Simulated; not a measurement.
Reactions of AlH5OSeSi, SMILES `[OH][AlH][SiH2][SeH]`.

Program: an electronic-structure code. Geometries: PBE0-D4/def2-TZVP. ΔE: electronic, gas phase. CCSD(T)/CBS is the MP2 limit (def2-TZVPP, def2-QZVPP) plus CCSD(T) − MP2 in def2-TZVPP, frozen cores. This one scheme is used for every species. Functionals use def2-TZVPP. For Br, Se outer-core shells are correlated without core-valence functions, which leaves a few kJ/mol of doubt a bond. Scalar relativity is left out up to krypton. Each species was taken in one conformer, which may not be the lowest. Close contacts that the SMILES don't draw, and that count in the energies: F···Al 2.04 Å in `[OH][AlH][S]BF`.

```tsv
reaction	ωB97X-V (kcal/mol)
`[OH][AlH][SiH2][SeH]` + HBr → `[SeH][SiH2]Br` + `[OH][AlH2]`	-20.0
`[OH][AlH][SiH2][SeH]` + `[AlH2][CH2]Cl` → `ClC[SiH2][SeH]` + `[OH][AlH][AlH2]`	0.5
`[OH][AlH][SiH2][SeH]` + `FBS` → `[OH][AlH][S]BF` + `[SiH3][SeH]`	-27.5
`[OH][AlH][SiH2][SeH]` + `CC[SiH3]` → `[SiH3]C[SeH]` + `C[SiH2][AlH][OH]`	16.0
`[OH][AlH][SiH2][SeH]` + `BO` → `B[O][AlH][OH]` + `[SiH3][SeH]`	-30.9
`[OH][AlH][SiH2][SeH]` + H₂O → `[OH][AlH][OH]` + `[SiH3][SeH]`	-31.3
`[OH][AlH][SiH2][SeH]` + `C[SiH2][SiH2]O` → `C[SiH2][SiH2][SeH]` + `[OH][AlH][SiH2]O`	1.9
`[OH][AlH][SiH2][SeH]` + `N[SiH3]` → `[OH][AlH][NH][SiH3]` + `[SiH3][SeH]`	-22.3
`[OH][AlH][SiH2][SeH]` + `OPO` → `OP(O)[SeH]` + `[OH][AlH][SiH3]`	8.9
`[OH][AlH][SiH2][SeH]` + `NCO[SiH3]` → `[OH][AlH][CH2]O[SiH3]` + `N[SiH2][SeH]`	-15.6
```

(1) Give the CCSD(T)/CBS values in the same order. (Best estimate.)

Largest T1 diagnostic: 0.014, for `[OH][AlH][S]BF`.

## Answers

(1) Computed: -20.4, 0.3, -28.9, 16.0, -31.2, -30.8, 1.7, -22.9, 8.9, -17.1 kcal/mol.

Wall-clock times of runs on species here (2 to 12 atoms): PBE0-D4/def2-TZVPP single point (28 runs), 0.2 to 4.5 s each; MP2/def2-QZVPP single point (21 runs), 6 to 29 s each; CCSD(T)/def2-QZVPP single point (7 runs), 1.4 s to 3.1 min each; PBE0-D4/def2-TZVP vibrational analysis (25 runs), 0.8 s to 2.9 min each. They ran on 2 to 4 threads of various AMD EPYC, Arm Neoverse and Intel Xeon processors (where recorded). Some hosts were shared, and the program was a development build.
